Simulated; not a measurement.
The numbers below are computed, except where a source is named.
Cr IV, configuration [Ne] 3s1 3p6 3d3 4f1 (not the ground configuration). Level of theory: Dirac Kohn-Sham, AM05, spin-unpolarised, spherical densities, finite nucleus; open shells are shared between the two j in proportion to 2j + 1; Fermi nuclear charge, rms radius 3.6452 fm (a radial shooting solver on a logarithmic mesh with Libxc functionals).

X-ray form factor f0, the Fourier transform of the density (f0(0) = 21):

sin(theta)/lambda (1/angstrom)  f0 (electrons)
0.05                                    20.471
0.1                                     19.375
0.15                                    18.258
0.2                                     17.119
0.25                                    15.886
0.3                                     14.604
0.4                                     12.196
0.5                                     10.262
0.6                                      8.850
0.8                                      7.158
1                                        6.167
1.25                                     5.150
1.5                                      4.203
2                                        2.726

Time and hardware: the calculation behind this took 0.14 s of wall time on one thread (processor not recorded).
